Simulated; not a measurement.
Problem. Predict a relaxed structure of WS2(NMe2)2 (C4H12N2S2W), charge 0, singlet, at PBE-D4/def2-SVP.

Solution. 
| atom | x (Å) | y (Å) | z (Å) |
| --- | --- | --- | --- |
| W1 | -0.221 | -1.321 | -0.007 |
| S2 | -2.200 | -2.195 | -0.139 |
| S3 | 1.351 | -2.807 | 0.115 |
| N4 | -0.132 | -0.183 | 1.583 |
| C5 | 0.998 | -0.045 | 2.492 |
| C6 | -1.238 | 0.710 | 1.906 |
| H7 | 1.419 | 0.987 | 2.457 |
| H8 | 1.798 | -0.761 | 2.231 |
| H9 | 0.678 | -0.241 | 3.542 |
| H10 | -2.082 | 0.566 | 1.204 |
| H11 | -1.615 | 0.511 | 2.937 |
| H12 | -0.920 | 1.778 | 1.858 |
| N13 | 0.072 | -0.203 | -1.586 |
| C14 | 1.415 | 0.247 | -1.938 |
| C15 | -0.960 | 0.351 | -2.453 |
| H16 | 1.661 | -0.043 | -2.987 |
| H17 | 2.172 | -0.210 | -1.273 |
| H18 | 1.501 | 1.356 | -1.861 |
| H19 | -1.954 | -0.045 | -2.178 |
| H20 | -0.989 | 1.464 | -2.385 |
| H21 | -0.756 | 0.086 | -3.517 |
The metal has 4 neighbours: S 2.17 Å, S 2.17 Å, N 1.96 Å, N 1.96 Å. This is one stationary point.

In the def2 sets W takes a core potential; there is no spin–orbit coupling.

The PBE-D4/def2-SVP relaxation behind this (21 atoms in its input) took 36 s (wall time) on one NVIDIA H100 GPU, with 2 threads of AMD EPYC 7R13. The host and GPU were shared, and the program was a development build.
